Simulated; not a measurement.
Results of a calculation; reference values are marked as such.
Task: Mean orbital radii <r> (bohr) of the einsteinium ion Es+, [Rn] 5f11 7s1, of relativity; Dirac values are averaged over j with weights 2j + 1. Spin-unpolarised spherical Kohn-Sham, PBEsol, point nucleus unless stated (finite: rms radius 5.8505 fm), a radial shooting solver on a logarithmic mesh with Libxc functionals. A level marked "c x" has the speed of light scaled by that factor and shares open shells by 2j + 1; other Dirac levels either fill j = l - 1/2 first or share by 2j + 1.

| shell | non-rel. |
|---|---|
| 4p | 0.3304 |
| 4d | 0.3239 |
| 4f | 0.3056 |
| 5s | 0.6724 |
| 5p | 0.6965 |
| 5d | 0.7614 |
| 6s | 1.540 |
| 6p | 1.745 |
| 5f | 1.053 |
| 7s | 4.198 |
| 6d (empty) | 2.810 |
| 7p (empty) | 5.132 |

Give the values at the level "Dirac, low j first".

Result: 
shell       Dirac, low j first  change of magnitude (%)
4p                      0.3066                    -7.22
4d                      0.3200                    -1.21
4f                      0.3107                    +1.65
5s                      0.5778                   -14.06
5p                      0.6505                    -6.61
5d                      0.7598                    -0.20
6s                       1.279                   -16.94
6p                       1.619                    -7.23
5f                       1.164                   +10.56
7s                       3.521                   -16.14
6d (empty)               3.025                    +7.64
7p (empty)               4.912                    -4.27

Time and hardware: of two timed runs behind this, the shorter took 0.21 s of wall time and the longer 0.33 s, on one thread (processor not recorded).
